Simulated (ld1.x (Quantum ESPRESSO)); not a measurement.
# radium (Ra) PAW: all-electron and pseudo phase curves

* Element: radium
* Generator: ld1.x (Quantum ESPRESSO) 7.5
* Type: PAW
* Functional: LDA (PZ)
* Relativity: fully relativistic
* Frozen core: [Xe] 4f14 5d10
* Valence charge: 10
* Reference configuration: 6s2 6p6 6d0 7s2 7p0
* Partial waves: 6s (bound): rcut 2.45, rcutus 3.20 bohr; 7s (bound): rcut 2.45, rcutus 3.20 bohr; 6p (bound): rcut 2.70, rcutus 3.15 bohr; 7p (bound, empty): rcut 2.70, rcutus 3.15 bohr; 6d (bound, empty): rcut 3.65, rcutus 4.70 bohr; 6d channel at 4.35 Ry: rcut 3.65, rcutus 4.70 bohr
* Local potential: all-electron potential smoothed inside 2.75 bohr (lloc = -1)
* Core correction: Bessel-smoothed model core inside 1.40 bohr
* Augmentation charge: BESSEL, radius 2.75 bohr

Open shells are filled in proportion to 2j + 1 (rel_dist='average').

The phase is arctan(r·u′/u) with u = r·R(r), unwrapped; energies in Ry, scanned from -5 to 5 Ry. A pole is an energy at which the radial function vanishes at the test radius. The pseudo phase is shifted by a multiple of π to meet the all-electron one at the reference energy, and phase errors are pseudo minus all-electron; the curves can meet again beyond the range given. Levels narrower than the energy grid can be missing from the lists of poles.

For each channel, where are the poles, and over which energies does the pseudopotential scatter like the atom?

```csv
channel,radius (bohr),reference energy (Ry),"poles, all-electron","poles, pseudo",unbroken range about the reference energy with phases within 0.05 rad,phase error 1 Ry above the reference energy (rad)
s,5.10,-0.25,"0.15, 2.47","0.15, 2.54",below 1.1,+0.004
p1/2,5.10,-0.10,"0.57, 3.04","0.57, 2.94",below 1.4,-0.005
p3/2,5.10,-0.07,"-1.10, 0.81, 3.41","-1.10, 0.81, 3.56",below 1.8,+0.001
d3/2,5.10,-0.12,"0.06, 1.78, 4.60","-1.20, 0.20, 4.58",-0.1 to 0.0,+2.216
d5/2,5.10,-0.10,"0.10, 1.85, 4.70","-1.13, 0.28, 4.66",-0.1 to 0.0,+2.033
```

The ghost test of this file was not conclusive.

Phases in the s channel:

```csv
E (Ry),all-electron,pseudo
-5.00,1.480,1.480
-4.74,1.477,1.477
-4.48,1.474,1.474
-4.22,1.471,1.471
-3.96,1.467,1.467
-3.70,1.463,1.463
-3.44,1.459,1.459
-3.18,1.454,1.454
-2.92,1.448,1.448
-2.66,1.440,1.440
-2.40,1.434,1.434
-2.14,1.423,1.423
-1.88,1.411,1.411
-1.62,1.394,1.394
-1.36,1.371,1.371
-1.10,1.335,1.336
-0.84,1.270,1.270
-0.58,1.097,1.097
-0.32,-0.146,-0.146
-0.06,-1.405,-1.405
0.20,-1.597,-1.596
0.46,-1.700,-1.699
0.72,-1.823,-1.820
0.98,-2.140,-2.121
1.24,-3.693,-3.612
1.50,-4.411,-4.392
1.76,-4.570,-4.561
2.02,-4.642,-4.635
2.28,-4.686,-4.679
2.54,-4.721,-4.713
2.80,-4.752,-4.742
3.06,-4.786,-4.772
3.32,-4.832,-4.808
3.58,-4.911,-4.860
3.84,-5.128,-4.960
4.10,-6.535,-5.287
4.36,-7.523,-6.952
4.62,-7.689,-7.557
4.88,-7.754,-7.692
```

The run behind this needed 3.4 s on one thread (processor not recorded).
